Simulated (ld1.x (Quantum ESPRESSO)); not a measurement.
## Logarithmic derivatives: Be, PAW

* Element: Be (Z = 4)
* Generator: ld1.x (Quantum ESPRESSO) 7.5
* Type: PAW
* Functional: PBEsol
* Relativity: non-relativistic
* Frozen core: [He]
* Valence charge: 2
* Reference configuration: 2s2 2p0
* Partial waves: 2s (bound): rcut 1.35, rcutus 1.50 bohr; 2s channel at 1.6 Ry: rcut 1.35, rcutus 1.50 bohr; 2p (bound, empty): rcut 2.55, rcutus 2.95 bohr; 2p channel at 3.8 Ry: rcut 2.55, rcutus 2.95 bohr; 3d channel at 0.35 Ry: rcut 2.40, rcutus 2.60 bohr; 3d channel at 1.1 Ry: rcut 2.40, rcutus 2.60 bohr
* Local potential: all-electron potential smoothed inside 1.35 bohr (lloc = -1)
* Core correction: Bessel-smoothed model core inside 1.25 bohr
* Augmentation charge: PSQ, inside the norm-conserving radii

The phase is arctan(r·u′/u) with u = r·R(r), unwrapped; energies in Ry, scanned from -2 to 5 Ry. A pole is an energy at which the radial function vanishes at the test radius. The pseudo phase is shifted by a multiple of π to meet the all-electron one at the reference energy, and phase errors are pseudo minus all-electron; the curves can meet again beyond the range given. Levels narrower than the energy grid can be missing from the lists of poles.

```csv
channel,radius (bohr),reference energy (Ry),"poles, all-electron","poles, pseudo",unbroken range about the reference energy with phases within 0.05 rad,phase error 1 Ry above the reference energy (rad)
s,3.18,-0.41,"0.11, 4.05","0.11, 4.03",the whole range,-0.000
p,3.18,-0.14,"0.40, 3.60","0.39, 3.60",below 1.4,-0.010
d,3.18,0.35,2.17,2.16,below 4.0,-0.000
```

The ghost test of this file was not conclusive. Its overlap operator is not positive definite in a basis up to 400 Ry (lowest eigenvalue d -23.65), so the file is unfit for use: the generalised eigenproblem breaks down once the basis is large enough, and its test numbers describe a broken file.

Phases in the p channel:

```tsv
E (Ry)	all-electron	pseudo
-2.00	1.332	1.331
-1.76	1.313	1.312
-1.52	1.288	1.287
-1.28	1.255	1.253
-1.04	1.206	1.204
-0.80	1.124	1.122
-0.56	0.958	0.956
-0.32	0.457	0.455
-0.08	-0.826	-0.827
0.16	-1.381	-1.384
0.40	-1.573	-1.578
0.64	-1.685	-1.692
0.88	-1.783	-1.794
1.12	-1.903	-1.922
1.36	-2.101	-2.143
1.60	-2.563	-2.670
1.84	-3.529	-3.645
2.08	-4.151	-4.190
2.32	-4.393	-4.407
2.56	-4.512	-4.518
2.80	-4.583	-4.586
3.04	-4.633	-4.634
3.28	-4.671	-4.671
3.52	-4.702	-4.702
3.76	-4.730	-4.730
4.00	-4.757	-4.757
4.24	-4.784	-4.785
4.48	-4.814	-4.815
4.72	-4.849	-4.852
4.96	-4.894	-4.900
```

The calculation behind this needed 0.73 s of wall time on one thread (processor not recorded).
